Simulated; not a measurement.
Frontier orbitals of `Cl[Si]1(Cl)CC1`.

Total charge 0; spin multiplicity 1. The geometry is a stationary point of PBE0-D4/def2-TZVP. Basis def2-TZVPP.

```csv
functional,HOMO (eV),LUMO (eV),gap (eV)
PBE,-6.08,-1.12,4.96
revPBE,-6.02,-1.02,5.00
r2SCAN,-6.31,-0.77,5.54
PBE0,-7.29,-0.14,7.15
B3LYP,-7.08,-0.39,6.69
r2SCANh,-6.76,-0.43,6.33
HSE06 (plane-wave form),-6.89,-0.52,6.37
BHLYP,-8.40,0.93,9.33
CAM-B3LYP,-8.63,0.97,9.60
ωB97X-V,-9.62,2.10,11.72
ωB97M-V,-9.45,1.85,11.30
```

A quarter of exact exchange (PBE0) shifts PBE's HOMO by −1.21 eV and its LUMO by +0.99 eV; full exchange at long range (ωB97M-V) shifts them by −3.37 and +2.98 eV. The gap opens from 4.95 to 11.30 eV, since occupied levels lose self-interaction and empty ones feel all the electrons. A positive LUMO is unbound and depends on the basis.

B3LYP here is the variant with VWN-RPA as its local correlation; programs differ in this.

Wall-clock times of runs on this molecule (9 atoms): PBE0-D4/def2-TZVPP single point, 3.9 s; PBE0-D4/def2-TZVP vibrational analysis, 2.7 min. They ran on 4 threads of Arm Neoverse V1. The hosts were shared with other jobs. The program was a development build.
